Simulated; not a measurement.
Consider the redistribution: `[CH3][GeH2][CH]=O` + `F[SiH2][CH2][AlH2]` → `[CH3][GeH2][CH2][AlH2]` + `O=C[SiH2]F`.

Gas-phase electronic energies from the program, PBE0-D4/def2-TZVP geometries. CCSD(T)/CBS adds triple-zeta CCSD(T) − MP2 to the extrapolated MP2 energy (def2 sets, frozen cores). Functionals use def2-TZVPP. B3LYP here is the variant with VWN-RPA as its local correlation; programs differ in this. For Ge outer-core shells are correlated without core-valence functions, which leaves a few kJ/mol of doubt a bond. Scalar relativity is left out up to krypton. One conformer a species, not always the lowest.

| level | ΔE (kJ/mol) |
| --- | --- |
| B3LYP-D4 | 31.8 |
| ωB97X-V | 28.8 |
| CCSD/def2-TZVPP | 27.9 |
| HF/def2-QZVPP | 39.8 |

Problem. What does CCSD(T)/CBS give? (An estimate is asked.)

Solution. The calculation gave: +24.9 kJ/mol. The listed levels differ from it by 6.9, 3.9, 3.0, 14.9 kJ/mol.

Largest T1 diagnostic among the species: 0.014.

In def2-TZVPP, CCSD(T) changes the Hartree–Fock value by −13.6 kJ/mol (the triples alone add −2.0 kJ/mol) and MP2 changes it by −14.1 kJ/mol.

CCSD(T)/CBS has its own doubt, a few kJ/mol and more with outer-core shells, so smaller differences from it don't rank the levels.

Wall times of runs on species here (7 to 13 atoms): PBE0-D4/def2-TZVPP single point (4 runs), 1.8 to 4.3 s each; CCSD(T)/def2-TZVPP single point (4 runs), 33 s to 4.4 min each. They ran on 2 to 4 threads of AMD EPYC 7B13 or Arm Neoverse V1. The hosts were shared with other jobs. The program was a development build.
